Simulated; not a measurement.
A set of 12 reactions (group exchange), with CCSD(T)/CBS values in kJ/mol:

| reaction | ΔE |
| --- | --- |
| `[SiH3]/C=C/Cl` + `C[SiH](F)CF` → `C[SiH]([SiH3])CF` + `F/C=C/Cl` | 240.2 |
| `CC(F)F` + `F[SiH2]Cl` → `C[C@H](F)[Si@H](F)Cl` + H–F | -23.7 |
| `[NH2][W]([NH2])(=[S])=[S]` + `CC(=O)C(C)C` → `[CH3][W]([NH2])(=[S])=[S]` + `CC(C)C(N)=O` | 23.2 |
| `CB[SiH](O)I` + `C=C` → `C=C[SiH](O)I` + `BC` | -17.1 |
| `CB(O)[SeH]` + GeH₄ → `C[B]([GeH3])[SeH]` + H₂O | 114.0 |
| `C[SiH2][SiH2]C=N` + `OCC=S` → `N=C[SiH2]O` + `C[SiH2]CC=S` | -179.9 |
| `[SiH3][NH][AlH][SeH]` + `CC` → `[AlH2][SeH]` + `CCN[SiH3]` | 180.0 |
| `CN(C)[Si](O)(O)Br` + CH₄ → `C[Si](O)(O)Br` + `CNC` | 72.1 |
| `[SiH3][SiH]1CSS1` + `N=C[SiH3]` → `N=C([SiH3])[SiH3]` + `C1[SiH2]SS1` | 14.6 |
| `BCC(O)=S` + CH₄ → `BCC(C)=S` + H₂O | -3.5 |
| `N[SiH](O)[SnH3]` + `N[SiH](F)F` → `N[SiH](O)[Si](N)(F)F` + `[SnH4]` | 36.8 |
| `COC(O)(F)F` + CH₄ → `COC(C)(O)F` + H–F | 0.4 |

Computed with an electronic-structure code on PBE0-D4/def2-TZVP structures; ΔE is electronic, products minus reactants. CBS: MP2 limit from def2 TZ/QZ plus the TZ coupled-cluster correction, frozen cores. This one scheme is used for every species. Double bonds are as drawn, so ΔE can hold a change between cis and trans. DFT in def2-TZVPP. B3LYP here is the variant with VWN-RPA as its local correlation; programs differ in this. def2 core potentials past Kr. For Br, Ge, I, Se, Sn, W outer-core shells are correlated without core-valence functions, which leaves a few kJ/mol of doubt a bond. Scalar relativity is left out up to krypton. Each species was taken in one conformer, which may not be the lowest. Close contacts that the SMILES don't draw, and that count in the energies: S···Si 2.66 Å in `[SiH3][SiH]1CSS1`; S···Si 2.66 Å in `C1[SiH2]SS1`.

Q: Give the mean, mean absolute and largest difference (level minus CCSD(T)/CBS, kJ/mol) for: r2SCAN-D4, B3LYP-D4, ωB97X-V, ωB97M-V, B2PLYP, PBE, r2SCAN, PBE0, B3LYP, HF/def2-QZVPP, MP2/def2-QZVPP, SCS-MP2/def2-QZVPP, HF/CBS(def2), CCSD/CBS(def2). (Estimate.)

A: the program gave:
| level | mean | mean absolute | largest |
| --- | --- | --- | --- |
| r2SCAN-D4 | 4.8 | 9.9 | 23.7 |
| B3LYP-D4 | 3.1 | 8.3 | 15.8 |
| ωB97X-V | 2.4 | 9.9 | 17.2 |
| ωB97M-V | 2.0 | 7.2 | 15.6 |
| B2PLYP | 3.7 | 6.5 | 15.8 |
| PBE | 3.0 | 16.4 | -35.7 |
| r2SCAN | 5.1 | 10.4 | 24.7 |
| PBE0 | 2.6 | 13.1 | -25.6 |
| B3LYP | 4.9 | 11.2 | 23.1 |
| HF/def2-QZVPP | 6.6 | 14.9 | 37.8 |
| MP2/def2-QZVPP | -0.4 | 5.9 | 15.8 |
| SCS-MP2/def2-QZVPP | 0.7 | 4.9 | 12.8 |
| HF/CBS(def2) | 6.6 | 15.0 | 37.8 |
| CCSD/CBS(def2) | 0.2 | 1.8 | 3.4 |

The largest T1 diagnostic in the set is 0.022, for `[NH2][W]([NH2])(=[S])=[S]` (customary mark 0.02).

CCSD(T)/CBS is a level of theory with its own doubt, and the functionals carry their triple-zeta basis error, so these figures describe this set and don't rank the functionals.

Wall times of runs on species here (2 to 16 atoms): PBE0-D4/def2-TZVPP single point (44 runs), 0.15 to 10 s each on 2 to 4 threads, plus one NVIDIA H100 GPU for 5 of the runs; B97M-V/def2-TZVPP single point (30 runs), 0.45 to 21 s each on 2 to 4 threads, plus one NVIDIA H100 GPU for 2 of the runs; MP2/def2-QZVPP single point (34 runs), 2.9 to 53 s each on 2 to 4 threads, plus one NVIDIA H100 GPU for 6 of the runs; PBE0-D4/def2-TZVP vibrational analysis (30 runs), 0.8 s to 5 min each on 2 to 4 threads, plus one NVIDIA H100 GPU for 3 of the runs. They ran on various AMD EPYC, Arm Neoverse and Intel Xeon processors (where recorded). Some hosts and some GPUs were shared with other jobs. The program was a development build.
